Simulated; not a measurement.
Stretching the Ge1–H4 bond in FGeH3O (SMILES [OH][GeH2][F]) (multiplicity 1 held, fragments rigid). Energies count from the point at 1.527 Å.
Geometry at that point (charge 0, multiplicity 1):
```xyz
6

Ge    -0.227    -0.251     0.027
O      1.456    -0.400    -0.505
F     -0.546     1.447     0.310
H     -1.085    -0.696    -1.155
H     -0.470    -0.932     1.381
H      2.100    -0.160     0.170
```

Restricted levels (R-, RO-) in cc, def2 and unpolarised 6-31G sets keep to the state of the molecule at rest. U- levels take the lowest unrestricted solution at each point, which mixes spins at long bonds. Active spaces are followed from a long bond inwards. Curves can end on different states.

Cores are frozen in the correlated methods. Filled d and f shells under p-block atoms count as core.

Codes used: unnamed code (Gaussian basis) for Hartree–Fock, density functionals and correlated methods. Values without a source in brackets are computed.

```json
[
 {"level": "U-HF/cc-pVDZ", "energy at R = 4.885 Å (kJ/mol)": "305.2"},
 {"level": "U-CCSD/cc-pVDZ", "energy at R = 4.885 Å (kJ/mol)": "373.5"},
 {"level": "R-CCSD(T)/cc-pVDZ", "energy at R = 4.885 Å (kJ/mol)": "343.9"},
 {"level": "U-CCSD(T)/cc-pVDZ", "energy at R = 4.885 Å (kJ/mol)": "373.3"},
 {"level": "CASSCF(2,2)/cc-pVDZ", "energy at R = 4.885 Å (kJ/mol)": "346.3"},
 {"level": "SC-NEVPT2 on CASSCF(2,2)/cc-pVDZ", "energy at R = 4.885 Å (kJ/mol)": "[?]"},
 {"level": "FIC-NEVPT4(SD) on CASSCF(2,2)/cc-pVDZ", "energy at R = 4.885 Å (kJ/mol)": "372.3"},
 {"level": "FIC-MRCISD on CASSCF(2,2)/cc-pVDZ", "energy at R = 4.885 Å (kJ/mol)": "370.7"},
 {"level": "FIC-MRCISD+Q on CASSCF(2,2)/cc-pVDZ", "energy at R = 4.885 Å (kJ/mol)": "375.0"}
]
```

Restricted coupled cluster breaks down at so long a bond: the R-CCSD(T) value, well below U-CCSD(T) and FIC-MRCISD+Q, is a failure of the method and not the bond's true energy.

**Question.** What belongs in the gaps?

**Answer.** 
- SC-NEVPT2 on CASSCF(2,2)/cc-pVDZ, energy at R = 4.885 Å (kJ/mol): 358.5

Doubts at one or more of the structures used: a spin-contaminated determinant (U-HF/cc-pVDZ, U-CCSD/cc-pVDZ, U-CCSD(T)/cc-pVDZ); other coupled-cluster roots lie near (R-CCSD(T)/cc-pVDZ); a restricted determinant that unrestricted orbitals would lower (R-CCSD(T)/cc-pVDZ).

The program is a quantum-chemistry and plane-wave code.
